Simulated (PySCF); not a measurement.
Bonds: Ru1-C2, Ru1-C3, Ru1-C4, Ru1-C5, Ru1-C6, Ru1-C12, Ru1-C14, Ru1-N16, C2-C3, C2-C6, C3-C4, C4-C5, C5-C6, C12-O13, C14-O15, N16-C17, C17-S18. C2 carries H7; C3 carries H8; C4 carries H9; C5 carries H10; C6 carries H11.

Geometry: PBE0-D3(BJ)/def2-SVP; GIAO absolute shieldings from PySCF 2.14, gas phase, scalar relativity only through the core potential, averaged over equivalent atoms.

At B3LYP/pcSseg-1 (def2-TZVP on Ru) (276 basis functions, 2.2 min wall time on 1 thread of an AMD EPYC, shared host):
```csv
atoms,σ (ppm)
C12/C14,-43.1
C17,16.4
C2/C3/C4/C5/C6,85.6
H7/H8/H9/H10/H11,26.43
O13/O15,-88.8
N16,196.8
S18,707.8
```

Problem. Predict the values at PBE0/pcSseg-1 (def2-TZVP on Ru) on the same geometry.

Solution. 
```
           atoms  σ at PBE0/pcSseg-1 (def2-TZVP on Ru)  change
         C12/C14                                 -38.2    +4.9
             C17                                  21.5    +5.1
  C2/C3/C4/C5/C6                                  91.7    +6.1
H7/H8/H9/H10/H11                                 26.23   -0.20
         O13/O15                                 -87.8    +1.0
             N16                                 199.4    +2.6
             S18                                 721.3   +13.5
```

The largest change is at S18 (sulfur bonded to C). Cost: 276 basis functions, 3.7 min wall time on 1 thread of an AMD EPYC, shared host. The order of the carbon signals is the same at both levels.

Ru is described by an effective core potential, so it has no shielding of its own here; spin–orbit effects on the atoms bonded to it, which can be large, are absent, and the values of these neighbours are rough. The averaged C atoms aren't alike in the static structure (σ from 58 to 94 ppm); the average presumes fast exchange among these sites.
